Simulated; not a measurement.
A set of 12 reactions (group exchange), with CCSD(T)/CBS values in kJ/mol:

```
                                                                                        reaction     ΔE
                                               `CBI` + `N[Si]1(F)C=N1` → `CB[Si]1(N)C=N1` + `FI`  384.8
                                     `[SiH3][AlH][CH2]CCl` + `CC` → `CCCCl` + `[CH3][AlH][SiH3]`  -11.0
                                     `CC[SiH](O)P` + `CCC(C)(C)C` → `C[SiH](O)P` + `CCC(C)(C)CC`  -11.0
`[SiH3][S][GaH][SiH3]` + `C[CH]1[AlH][SiH2]1` → `C[C@@H]1[AlH][Si@H]1[SiH3]` + `[SiH3][GaH][SH]`   45.1
                             `O[BH][GeH2][CH2]O` + `FBO[SiH3]` → `OCB(F)O[SiH3]` + `O[BH][GeH3]`  -33.5
                         `FC[SiH2][SnH2][F]` + `FC(F)(F)S` → `[F][SnH2][C](F)(F)F` + `FC[SiH2]S`  -47.5
                                                           `CC(N)C=O` + `CCl` → `O=CCCl` + `CCN`   15.2
             `[F][Ge]([F])([SiH3])[Cl]` + `CC(F)C=N` → `CC([SiH3])C=N` + `[F][Ge]([F])([F])[Cl]`  -84.4
                                               `C[SiH2]CBr` + `N=COCN` → `N=C[SiH2]CBr` + `COCN`   74.9
                                             `C=N[SiH2][SbH2]` + `CC` → `CC[SiH2][SbH2]` + `C=N`   44.6
                               `CC[C](=O)[ZnH]` + `[AlH2][SiH3]` → `[AlH2][SiH2][ZnH]` + `CCC=O`  -60.6
                      `C=[CH][Al]([CH3])[CH3]` + `C1OC[Se]1` → `CC1OC[Se]1` + `C=[CH][AlH][CH3]`   18.0
```

Isolated molecules relaxed with PBE0-D4/def2-TZVP; ΔE leaves out vibrations. CCSD(T)/CBS adds triple-zeta CCSD(T) − MP2 to the extrapolated MP2 energy (def2 sets, frozen cores). This one scheme is used for every species. DFT in def2-TZVPP. B3LYP here is the variant with VWN-RPA as its local correlation; programs differ in this. Elements past krypton have def2 core potentials. For Br, Ga, Ge, I, Sb, Se, Sn outer-core shells are correlated without core-valence functions, which leaves a few kJ/mol of doubt a bond. Scalar relativity is left out up to krypton. One conformer a species, not always the lowest.

Task: Give the mean, mean absolute and largest difference (level minus CCSD(T)/CBS, kJ/mol) for: r2SCAN-D4, PBE0-D4, B2PLYP, PBE, r2SCAN, PBE0, B3LYP, HF/def2-TZVPP, MP2/def2-TZVPP, SCS-MP2/def2-TZVPP, CCSD/def2-TZVPP, HF/def2-QZVPP, MP2/def2-QZVPP, HF/CBS(def2). (Best estimate.)

Result: the program gave:
```json
{"level": "r2SCAN-D4", "mean": "0.3", "mean absolute": "5.0", "largest": "15.0"}
{"level": "PBE0-D4", "mean": "-0.6", "mean absolute": "6.1", "largest": "-16.2"}
{"level": "B2PLYP", "mean": "1.1", "mean absolute": "2.7", "largest": "7.8"}
{"level": "PBE", "mean": "-1.4", "mean absolute": "10.3", "largest": "-46.7"}
{"level": "r2SCAN", "mean": "0.6", "mean absolute": "5.2", "largest": "15.4"}
{"level": "PBE0", "mean": "0.1", "mean absolute": "6.8", "largest": "15.3"}
{"level": "B3LYP", "mean": "0.9", "mean absolute": "6.6", "largest": "-23.4"}
{"level": "HF/def2-TZVPP", "mean": "4.0", "mean absolute": "7.0", "largest": "39.5"}
{"level": "MP2/def2-TZVPP", "mean": "1.9", "mean absolute": "6.7", "largest": "32.2"}
{"level": "SCS-MP2/def2-TZVPP", "mean": "0.9", "mean absolute": "4.9", "largest": "18.5"}
{"level": "CCSD/def2-TZVPP", "mean": "0.0", "mean absolute": "2.3", "largest": "13.3"}
{"level": "HF/def2-QZVPP", "mean": "3.4", "mean absolute": "6.5", "largest": "33.6"}
{"level": "MP2/def2-QZVPP", "mean": "2.0", "mean absolute": "6.2", "largest": "26.8"}
{"level": "HF/CBS(def2)", "mean": "3.4", "mean absolute": "6.5", "largest": "32.7"}
```

The largest T1 diagnostic in the set is 0.018, for `CB[Si]1(N)C=N1` (customary mark 0.02).

CCSD(T)/CBS is a level of theory with its own doubt, and the functionals carry their triple-zeta basis error, so these figures describe this set and don't rank the functionals.

Wall-clock times of runs on species here (2 to 23 atoms): PBE0-D4/def2-TZVPP single point (47 runs), 0.65 to 6 s each on 2 to 4 threads, plus one NVIDIA H100 GPU for 3 of the runs; r2SCAN-D4/def2-TZVPP single point (47 runs), 1.1 to 8 s each on 2 to 4 threads, plus one NVIDIA H100 GPU for 3 of the runs; MP2/def2-QZVPP single point (39 runs), 4.4 to 44 s each on 2 to 4 threads, plus one NVIDIA H100 GPU for 4 of the runs; CCSD(T)/def2-QZVPP single point (6 runs), 3.9 s to 4.8 min each on 2 threads, plus one NVIDIA H100 GPU for 2 of the runs; CCSD(T)/def2-TZVPP single point (45 runs), 2.5 s to 14 min each on 2 to 4 threads, plus one NVIDIA H100 GPU for 6 of the runs; PBE0-D4/def2-TZVP vibrational analysis (29 runs), 11 s to 3.7 min each on 2 to 4 threads, plus one NVIDIA H100 GPU for one of the runs. They ran on various AMD EPYC, Arm Neoverse and Intel Xeon processors (where recorded). Some hosts and some GPUs were shared, so the times are rough. The program was a development build.
